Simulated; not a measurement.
`COc1ccc(-c2ccc(-c3ccc(-c4ccc(-c5ccc(-c6ccc(C(F)=C(F)F)cc6)o5)o4)o3)o2)cc1`, relaxed as a singlet with RKS r2SCAN-D4/def2-SVP, starting from the GFN2-xTB geometry. Force threshold 0.03 eV/Å.

Single mean-field runs in def2-SVP are fitted with def2-universal-jkfit.

Start:

Cartesian coordinates in Å:
```
C -10.087 -7.516 -0.167
O -8.839 -7.364 0.465
C -8.053 -6.313 0.107
C -8.389 -5.361 -0.852
C -7.519 -4.329 -1.142
C -6.292 -4.217 -0.490
C -5.377 -3.139 -0.790
C -5.460 -2.085 -1.674
C -4.272 -1.349 -1.538
C -3.527 -1.996 -0.577
C -2.240 -1.707 -0.028
C -1.511 -2.369 0.937
C -0.317 -1.651 1.091
C -0.385 -0.592 0.211
C 0.544 0.460 -0.060
C 0.473 1.518 -0.942
C 1.667 2.238 -0.789
C 2.398 1.577 0.176
C 3.685 1.866 0.723
C 4.430 1.218 1.686
C 5.616 1.953 1.820
C 5.535 3.007 0.933
C 6.453 4.078 0.637
C 7.687 4.168 1.289
C 8.558 5.193 1.001
C 8.225 6.170 0.058
C 9.180 7.237 -0.203
F 10.446 7.002 0.211
C 8.971 8.431 -0.765
F 7.799 8.878 -1.202
F 9.911 9.349 -0.950
C 6.997 6.081 -0.602
C 6.129 5.051 -0.316
O 4.354 2.945 0.268
O 1.714 0.495 0.620
O -1.557 -0.626 -0.470
O -4.198 -3.079 -0.125
C -5.961 -5.179 0.471
C -6.824 -6.207 0.765
H -9.975 -7.661 -1.247
H -10.535 -8.407 0.269
H -10.739 -6.656 0.019
H -9.328 -5.414 -1.381
H -7.798 -3.601 -1.887
H -6.270 -1.864 -2.338
H -3.986 -0.463 -2.066
H -1.811 -3.256 1.455
H 0.495 -1.866 1.755
H -0.338 1.735 -1.605
H 1.969 3.125 -1.307
H 4.143 0.334 2.218
H 6.426 1.735 2.485
H 7.959 3.428 2.024
H 9.506 5.251 1.512
H 6.722 6.809 -1.348
H 5.183 4.985 -0.830
H -5.014 -5.104 0.983
H -6.572 -6.950 1.505
```

```csv
step,energy (eV),largest force component (eV/Å),SCF passes
1,-50775.8282,1.238,21
2,-50776.0456,0.550,21
3,-50776.0798,0.087,22
4,-50776.0819,0.043,20
5,-50776.0833,0.033,21
6,-50776.0857,0.081,19
7,-50776.0869,0.096,20
8,-50776.0883,0.107,19
9,-50776.0888,0.089,21
10,-50776.0893,0.062,21
11,-50776.0895,0.035,21
12,-50776.0896,0.017,22
```

Force components are those of the run's own axes.

End:

Cartesian coordinates in Å:
```
C -10.075 -7.536 -0.157
O -8.822 -7.377 0.471
C -8.050 -6.325 0.110
C -8.407 -5.371 -0.857
C -7.534 -4.324 -1.152
C -6.293 -4.196 -0.501
C -5.397 -3.103 -0.818
C -5.464 -2.035 -1.695
C -4.259 -1.301 -1.548
C -3.520 -1.963 -0.587
C -2.238 -1.729 -0.007
C -1.497 -2.398 0.952
C -0.289 -1.672 1.103
C -0.364 -0.603 0.229
C 0.523 0.471 -0.077
C 0.441 1.546 -0.944
C 1.648 2.274 -0.793
C 2.395 1.600 0.156
C 3.680 1.829 0.729
C 4.431 1.143 1.668
C 5.635 1.875 1.819
C 5.558 2.964 0.969
C 6.449 4.063 0.674
C 7.711 4.158 1.296
C 8.569 5.214 1.018
C 8.202 6.225 0.104
C 9.146 7.305 -0.141
F 10.317 7.227 0.526
C 9.023 8.386 -0.938
F 7.963 8.657 -1.674
F 9.958 9.298 -1.070
C 6.939 6.132 -0.522
C 6.085 5.074 -0.241
O 4.361 2.929 0.307
O 1.710 0.503 0.593
O -1.549 -0.637 -0.447
O -4.208 -3.053 -0.145
C -5.951 -5.166 0.468
C -6.812 -6.210 0.768
H -9.968 -7.680 -1.248
H -10.530 -8.433 0.280
H -10.734 -6.668 0.026
H -9.360 -5.433 -1.386
H -7.828 -3.591 -1.908
H -6.288 -1.807 -2.367
H -3.955 -0.398 -2.074
H -1.804 -3.303 1.472
H 0.544 -1.890 1.767
H -0.396 1.768 -1.602
H 1.951 3.182 -1.310
H 4.134 0.227 2.174
H 6.466 1.633 2.478
H 8.026 3.391 2.008
H 9.541 5.266 1.510
H 6.620 6.892 -1.236
H 5.113 5.020 -0.735
H -4.992 -5.087 0.986
H -6.554 -6.963 1.518
```

By distances, no bond broke or formed. The bond that changes most is C21–H52, from 1.07 to 1.09 Å (atoms count from 1).

No frequencies were taken in this run, so the end may be a saddle point.

Run time 66 s (2 threads of AMD EPYC 7R13 on a shared host and a share (18 GiB) of an NVIDIA H100 80GB HBM3), peak host memory 1.1 GiB.
